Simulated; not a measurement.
The numbers below are computed, except where a source is named.
Species: neutral livermorium. Configuration: [Rn] 5f14 6d9.5 7s2 7p4 7d0.5 (fractional occupations, a model configuration). Level of theory: Dirac Kohn-Sham, XLYP, spin-unpolarised, spherical densities, finite nucleus; open shells fill j = l - 1/2 first; Fermi nuclear charge, rms radius 6.12 fm (estimated from 0.836 A^(1/3) + 0.57 fm) (a radial shooting solver on a logarithmic mesh with Libxc functionals).

Spin-orbit splittings of the eigenvalues, e(l+1/2) - e(l-1/2), with zeta = 2 splitting/(2l+1) and mean radii in bohr:

| shell | occ. | splitting (eV) | zeta (eV) | <r> j=l-1/2 | <r> j=l+1/2 |
|---|---|---|---|---|---|
| 2p | 6 | ? | ? | 0.02864 | 0.04280 |
| 3p | 6 | 3242 | 2161 | 0.09191 | 0.1172 |
| 3d | 10 | 526.6 | 210.6 | 0.09963 | 0.1063 |
| 4p | 6 | 934.6 | 623.1 | 0.2096 | 0.2552 |
| 4d | 10 | 144.5 | 57.80 | 0.2462 | 0.2579 |
| 4f | 14 | 43.02 | 12.29 | 0.2368 | 0.2423 |
| 5p | 6 | 274.7 | 183.2 | 0.4270 | 0.5146 |
| 5d | 10 | 37.81 | 15.12 | 0.5396 | 0.5646 |
| 5f | 14 | 8.533 | 2.438 | 0.6345 | 0.6493 |
| 6p | 6 | 62.90 | 41.93 | 0.8898 | 1.106 |
| 6d | 9.5 | 5.656 | 2.263 | 1.353 | 1.444 |
| 7p | 4 | 6.868 | 4.579 | 2.299 | 3.220 |
| 7d | 0.5 | 0.02785 | 0.01114 | 11.57 | 12.59 |

Estimate the 2p splitting.

Answer. 13320 eV (zeta = 8882 eV).

Timing: the run behind this took 0.27 s (wall time) on one thread (processor not recorded).
